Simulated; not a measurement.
Two members of one family (Ln(CH2SiH3)3), computed with an electronic-structure code in the gas phase; def2 core potentials for Tm, Yb, no spin–orbit coupling. The two geometries come from different levels. HOMO and LUMO are taken over both spins. With an open 4f shell the SCF may have ended above the lowest state. The structures are stationary points that may keep the symmetry of their start.

First: Tm(CH2SiH3)3 (triplet, charge 0, PBE-D4/def2-SVP geometry).

```xyz
22

Tm    0.060   -0.074    0.126
C    -1.980   -0.870   -0.786
Si   -2.640    0.847   -0.898
H    -1.892   -1.374   -1.771
H    -2.541   -1.515   -0.075
H    -1.472    1.720   -0.311
H    -2.816    1.437   -2.272
H    -3.790    1.242   -0.010
C     1.730    0.056   -1.576
Si    2.480   -1.606   -1.957
H     1.233    0.483   -2.477
H     2.497    0.783   -1.221
H     3.045   -2.226   -0.694
H     1.414   -2.556   -2.457
H     3.600   -1.631   -2.976
C     0.087   -0.394    2.525
Si    0.168    1.428    2.817
H    -0.791   -0.903    2.972
H     1.019   -0.936    2.800
H     0.423    2.023    1.397
H    -1.136    2.063    3.220
H     1.303    2.002    3.624
```

```tsv
level	HOMO (eV)	LUMO (eV)	gap (eV)
PBE-D4/def2-SVP	-5.12	-4.59	0.53
PBE-D4/def2-TZVP	-5.22	-4.69	0.52
r2SCAN-D4/def2-TZVP	-5.50	-4.57	0.93
PBE0-D4/def2-SVP	-6.35	-2.83	3.52
PBE0-D4/def2-TZVP	-6.38	-2.85	3.53
```

Metal–donor distances: 3 × C 2.37 to 2.42 Å, 3 × Si 3.03 to 3.54 Å.

Second: Yb(CH2SiH3)3 (doublet, charge 0, r2SCAN-D4/def2-SVP geometry).

```xyz
22

Yb   -0.092   -0.449   -0.304
C     0.712   -1.702    1.560
Si   -0.795   -1.260    2.516
H     0.918   -2.783    1.486
H     1.621   -1.160    1.875
H    -1.522   -0.246    1.588
H    -1.786   -2.373    2.627
H    -0.695   -0.517    3.806
C    -1.521   -0.161   -2.194
Si   -0.353   -1.119   -3.237
H    -2.544   -0.569   -2.148
H    -1.553    0.919   -2.421
H     0.357   -0.437   -4.360
H     0.815   -1.454   -2.262
H    -0.822   -2.474   -3.656
C     1.188    1.487   -0.196
Si    0.805    2.532    1.290
H     2.259    1.195   -0.161
H     1.045    2.090   -1.117
H    -0.635    2.966    1.274
H     0.982    1.730    2.552
H     1.616    3.785    1.483
```

Task: What does the change do? Estimate second minus first.

Result: 
| level | Δ HOMO (eV) | Δ LUMO (eV) | Δ gap (eV) |
| --- | --- | --- | --- |
| PBE-D4/def2-SVP | 0.27 | -0.10 | -0.37 |
| PBE-D4/def2-TZVP | 0.26 | -0.09 | -0.35 |
| r2SCAN-D4/def2-TZVP | 0.05 | -0.17 | -0.22 |
| PBE0-D4/def2-SVP | 0.00 | -0.73 | -0.73 |
| PBE0-D4/def2-TZVP | 0.01 | -0.58 | -0.59 |

Metal–donor distances: 3 × C 2.32 to 2.39 Å, 3 × Si 3.02 to 3.50 Å.

Wall times with 22 atoms in the input: PBE-D4/def2-SVP single point (2 runs), 41 to 51 s each; PBE-D4/def2-TZVP single point (3 runs), 16 to 76 s each; PBE0-D4/def2-SVP single point (2 runs), 92 s to 2.6 min each; PBE0-D4/def2-TZVP single point (3 runs), 31 s to 9 min each; r2SCAN-D4/def2-TZVP single point (2 runs), 4.7 to 6.5 min each; PBE-D4/def2-SVP relaxation, 6.1 min; r2SCAN-D4/def2-SVP relaxation, 23 min. They ran on 4 threads of Arm Neoverse V1 or Arm Neoverse V2. Launch command: `dft run in.yaml --threads 4 --pin off --events-out ev --progress --plain --max-ram 6963MiB`. This isn't a like-for-like benchmark. The hosts were shared, and the program was a development build.
